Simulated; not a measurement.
Task: Species: Bh9+. Configuration: [Rn] 5f12 (the NIST ground configuration). All-electron calculation, Dirac Kohn-Sham, PBE, spin-unpolarised, spherical densities, point nucleus; open shells are shared between the two j in proportion to 2j + 1. Program: a radial shooting solver on a logarithmic mesh with Libxc functionals.

Spin-orbit splittings of the eigenvalues, e(l+1/2) - e(l-1/2), with zeta = 2 splitting/(2l+1) and mean radii in bohr:

| shell | occ. | splitting (eV) | zeta (eV) | <r> j=l-1/2 | <r> j=l+1/2 |
|---|---|---|---|---|---|
| 2p | 6 | 8420 | 5614 | 0.03450 | 0.04706 |
| 3p | 6 | 2016 | 1344 | 0.1074 | 0.1297 |
| 3d | 10 | 362.1 | 144.9 | 0.1109 | 0.1171 |
| 4p | 6 | 563.8 | 375.8 | 0.2444 | 0.2859 |
| 4d | 10 | 94.89 | 37.96 | 0.2780 | 0.2893 |
| 4f | 14 | 27.37 | 7.819 | 0.2694 | 0.2748 |
| 5p | 6 | 155.9 | 103.9 | 0.5067 | 0.5896 |
| 5d | 10 | 22.73 | 9.091 | 0.6297 | 0.6553 |
| 5f | 12 | 4.473 | 1.278 | 0.7809 | 0.7974 |
| 6p | 6 | ? | ? | 1.083 | 1.264 |
| 6d | 0 | 3.983 | 1.593 | 1.483 | 1.536 |

Estimate the 6p splitting.

Result: 33.73 eV (zeta = 22.49 eV).

Cost: the run behind this took 0.25 s on one thread (processor not recorded).
